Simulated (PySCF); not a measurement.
Telling isomers of C₆H₁₁ClO₂Si apart by NMR

Single conformer, isolated molecule, non-relativistic, averaged over atoms made equivalent by symmetry, fast rotation or ring inversion. σ from GIAO-PBE0/pcSseg-1; structure optimised with GFN2-xTB; PySCF.

Referencing at the same level of theory: 1H (σ = 31.72 ppm), 13C (σ = 186.93 ppm) vs TMS. Where no couplings were computed, multiplicities follow the n + 1 count of equivalent neighbours, and m marks all less simple cases (inequivalent or close neighbours, rings, F or P nearby). Shifts are as computed. Against solution values, carbons near 30 ppm lie about +3 ppm off and those near 130 ppm about +5 ppm; carbons on Cl a further +6 ppm. Of 1211 compounds with measured shifts, 218 miss one by over three times the rms of a fit or turn the order of signals round; such compounds aren't used in these exercises. Carbons bonded to Cl come out too deshielded.

(1) Tabulate the signals of `CC(=O)/C(=C/O[SiH3])[C@@H](C)Cl`, `Cl[Si@@H]1COC[C@H](C2CC2)O1`, `Cl[C@H]1CO[Si@H](C2CC2)OC1`, `CCOC(=O)/C(Cl)=C/[SiH2]C` and their relative energies.

(2) What is the quickest way to tell Cl[Si@@H]1COC[C@H](C2CC2)O1 from Cl[C@H]1CO[Si@H](C2CC2)OC1?

(3) What is the quickest way to tell Cl[Si@@H]1COC[C@H](C2CC2)O1 from CCOC(=O)/C(Cl)=C/[SiH2]C?

(4) What is the quickest way to tell CC(=O)/C(=C/O[SiH3])[C@@H](C)Cl from CCOC(=O)/C(Cl)=C/[SiH2]C?

Results:

(1) 
```json
{"SMILES": "CC(=O)/C(=C/O[SiH3])[C@@H](C)Cl", "carbon types": "2×C 2×CH 2×CH3", "δC": "195.9, 163.8, 137.2, 54.5, 26.3, 24.8", "δH": "7.41 (s, 1H), 5.54 (q, 1H), 5.18 (s, 3H), 2.25 (s, 3H), 1.63 (d, 3H)", "E rel. (kcal/mol)": "27.8"}
{"SMILES": "Cl[Si@@H]1COC[C@H](C2CC2)O1", "carbon types": "2×CH 4×CH2", "δC": "85.5, 77.6, 67.1, 16.9, 5.8, 3.6", "δH": "5.42 (m, 1H), 3.90 (m, 1H), 3.78 (m, 1H), 3.52 (m, 1H), 3.41 (m, 1H), 3.13 (m, 1H), 0.70 (m, 1H), 0.61 (m, 1H), 0.44 (m, 1H), 0.39 (m, 1H), 0.04 (m, 1H)", "E rel. (kcal/mol)": "3.1"}
{"SMILES": "Cl[C@H]1CO[Si@H](C2CC2)OC1", "carbon types": "2×CH 4×CH2", "δC": "72.3, 57.8, -0.5, -2.6", "δH": "4.47 (m, 2H), 4.29 (m, 1H), 3.93 (m, 2H), 3.93 (m, 1H), 0.50 (m, 2H), 0.06 (m, 2H), -0.29 (m, 1H)", "E rel. (kcal/mol)": "0.0"}
{"SMILES": "CCOC(=O)/C(Cl)=C/[SiH2]C", "carbon types": "2×C 1×CH 1×CH2 2×CH3", "δC": "167.3, 150.5, 147.2, 64.2, 16.1, -7.4", "δH": "7.66 (t, 1H), 4.58 (m, 2H), 4.53 (q, 2H), 1.34 (t, 3H), 0.30 (t, 3H)", "E rel. (kcal/mol)": "29.1"}
```

Energies are electronic energies at PBE0/pcSseg-1 on these geometries, without zero-point or thermal terms, each for the one conformer computed, which needn't be the lowest.

(2) Count the carbon signals: 6 against 4. The first has an sp3 CH bonded to O at 85.5 ppm, the second an sp3 CH bonded to Cl at 57.8 ppm. Their most deshielded carbons lie at 85.5 and 72.3 ppm. In the proton spectra the most deshielded non-exchanging signals are 5.42 (m, 1H) and 4.47 (m, 2H).

(3) Both give the same number of carbon signals, but DEPT or the intensities differ. The first has an sp3 CH bonded to O at 85.5 ppm, the second an ester carbonyl carbon (C) at 167.3 ppm. In the proton spectra the most deshielded non-exchanging signals are 5.42 (m, 1H) and 7.66 (t, 1H).

(4) Both give the same number of carbon signals, but DEPT or the intensities differ. The first has an allylic sp3 CH bonded to Cl at 54.5 ppm, the second an sp3 CH2 bonded to O at 64.2 ppm. Their most deshielded carbons lie at 195.9 and 167.3 ppm.

Time and hardware: 4 timed runs behind this (PBE0/pcSseg-1 NMR shielding; inputs of 21 atoms) took 37 s to 2.8 min of wall time each, on one thread of various Arm Neoverse and Intel Xeon processors. The hosts were shared with other jobs.
